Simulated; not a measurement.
Gas-phase electronic energies from the program, PBE0-D4/def2-TZVP geometries. CBS: MP2 limit from def2 TZ/QZ plus the TZ coupled-cluster correction, frozen cores. This one scheme is used for every species. One conformer a species, not always the lowest.

`BCB(C)C` + HCl → `BCB(C)Cl` + CH₄  (ligand exchange at a B–C bond)

`BCB(C)C`:

Cartesian coordinates in Å:
```
B 1.890 -0.375 -0.796
C 0.425 -0.217 -1.249
B -0.406 0.072 0.069
C -1.344 -1.044 0.641
C -0.285 1.452 0.798
H 2.554 0.588 -0.537
H 2.377 -1.459 -0.636
H 0.035 -1.093 -1.770
H 0.333 0.695 -1.854
H -2.275 -1.003 0.057
H -1.625 -0.906 1.688
H -0.951 -2.054 0.498
H 0.196 2.245 0.222
H -1.250 1.809 1.170
H 0.328 1.291 1.698
```

HCl:

```xyz
2

Cl    0.168   -0.255    0.562
H    -0.168    0.255   -0.562
```

`BCB(C)Cl`:

```xyz
12

B     1.419    0.914   -0.694
C     1.098   -0.385    0.091
B    -0.421   -0.682   -0.139
C    -1.574    0.034    0.624
Cl   -0.854   -1.908   -1.337
H     2.081    0.890   -1.690
H     0.972    1.963   -0.327
H     1.179   -0.148    1.161
H     1.729   -1.228   -0.187
H    -1.249    0.939    1.140
H    -2.421    0.268   -0.025
H    -1.960   -0.659    1.383
```

CH₄:

Z-matrix (Å, degrees):
```
C
H 1 1.090
H 1 1.090 2 109.5
H 1 1.090 2 109.5 3 -120.0
H 1 1.090 2 109.5 3 120.0
```

```
         level  ΔE (eV)
 HF/def2-QZVPP    -1.10
MP2/def2-QZVPP    -1.10
```

What does CCSD(T)/CBS give? (Best estimate.)

Computed: -1.05 eV. The listed levels differ from it by -0.05, -0.05 eV.

Largest T1 diagnostic among the species: 0.011.

CCSD(T)/CBS has its own doubt, a few kJ/mol and more with outer-core shells, so smaller differences from it don't rank the levels.

Wall-clock times of runs on species here (2 to 15 atoms): PBE0-D4/def2-TZVP vibrational analysis (2 runs), 1.5 to 1.7 s each on 2 threads; CCSD(T)/def2-QZVPP single point (2 runs), 0.95 to 4.8 s each on 2 threads; PBE0-D4/def2-TZVP relaxation (4 runs), 0.65 s to 1.7 min each on 2 to 4 threads; MP2/def2-QZVPP single point (2 runs), 26 to 35 s each on 4 threads. The processor was Arm Neoverse V1 (where recorded). Some hosts were shared, and the program was a development build.
